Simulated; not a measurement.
Results of a calculation; reference values are marked as such.
Th8+, 82 electrons, occupied as [Hg] 6p2 (the NIST ground configuration). Code: a radial shooting solver on a logarithmic mesh with Libxc functionals. Model: scalar-relativistic Kohn-Sham, r2SCAN, spin-polarised, spherical densities, finite nucleus; open shells are filled with parallel spins first (spin-orbit coupling, left out, can overturn this in heavy ions); meta-GGA in the generalised Kohn-Sham scheme; Fermi nuclear charge, rms radius 5.7848 fm.

Normalised radial functions P(r) = r R(r), r in bohr:

| r | 5d up | 6s down |
|---|---|---|
| 0.0009887 | 0.0000 | 0.0671 |
| 0.001151 | 0.0000 | 0.0740 |
| 0.001329 | 0.0000 | 0.0808 |
| 0.001535 | 0.0001 | 0.0880 |
| 0.001773 | 0.0001 | 0.0955 |
| 0.002048 | 0.0002 | 0.1031 |
| 0.002365 | 0.0002 | 0.1106 |
| 0.002731 | 0.0003 | 0.1180 |
| 0.003154 | 0.0005 | 0.1248 |
| 0.003642 | 0.0007 | 0.1308 |
| 0.00424 | 0.0010 | 0.1357 |
| 0.004897 | 0.0015 | 0.1384 |
| 0.005656 | 0.0022 | 0.1386 |
| 0.006531 | 0.0032 | 0.1356 |
| 0.007543 | 0.0047 | 0.1286 |
| 0.008711 | 0.0068 | 0.1167 |
| 0.01006 | 0.0098 | 0.0993 |
| 0.01162 | 0.0140 | 0.0756 |
| 0.01342 | 0.0200 | 0.0454 |
| 0.01562 | 0.0289 | 0.0067 |
| 0.01804 | 0.0407 | -0.0353 |
| 0.02083 | 0.0566 | -0.0806 |
| 0.02406 | 0.0778 | -0.1259 |
| 0.02779 | 0.1055 | -0.1664 |
| 0.03209 | 0.1407 | -0.1964 |
| 0.03706 | 0.1841 | -0.2092 |
| 0.0428 | 0.2356 | -0.1982 |
| 0.04943 | 0.2934 | -0.1586 |
| 0.05755 | 0.3571 | -0.0846 |
| 0.06646 | 0.4130 | 0.0108 |
| 0.07676 | 0.4546 | 0.1183 |
| 0.08864 | 0.4692 | 0.2174 |
| 0.1024 | 0.4429 | 0.2827 |
| 0.1182 | 0.3633 | 0.2890 |
| 0.1365 | 0.2241 | 0.2206 |
| 0.1577 | 0.0304 | 0.0799 |
| 0.1821 | -0.1975 | -0.1059 |
| 0.212 | -0.4348 | -0.2948 |
| 0.2448 | -0.6059 | -0.4019 |
| 0.2828 | -0.6736 | -0.3862 |
| 0.3266 | -0.6020 | -0.2306 |
| 0.3771 | -0.3829 | 0.0325 |
| 0.4356 | -0.0434 | 0.3240 |
| 0.503 | 0.3592 | 0.5425 |
| 0.5809 | 0.7482 | 0.5984 |
| 0.6709 | 1.0469 | 0.4503 |
| 0.781 | 1.2063 | 0.1028 |
| 0.902 | 1.1951 | -0.3163 |
| 1.042 | 1.0525 | -0.7036 |
| 1.203 | 0.8305 | -0.9578 |
| 1.389 | 0.5880 | -1.0292 |
| 1.605 | 0.3723 | -0.9297 |
| 1.853 | 0.2082 | -0.7182 |
| 2.14 | 0.1011 | -0.4747 |
| 2.472 | 0.0417 | -0.2663 |
| 2.877 | 0.0133 | -0.1192 |
| 3.323 | 0.0035 | -0.0453 |
| 3.838 | 0.0007 | -0.0138 |
| 4.432 | 0.0001 | -0.0033 |
| 5.119 | 0.0000 | -0.0006 |

5d up: eigenvalue -185.09 eV, 2 radial nodes at r = 0.161, 0.443 bohr, <r> = 0.918 bohr, 90 % of the charge inside 1.33 bohr. 6s down: eigenvalue -130.76 eV, 5 radial nodes at r = 0.0160, 0.0655, 0.168, 0.371, 0.810 bohr, <r> = 1.43 bohr, 90 % of the charge inside 2.01 bohr.

Run time: the run behind this took 0.35 s on one thread (processor not recorded).
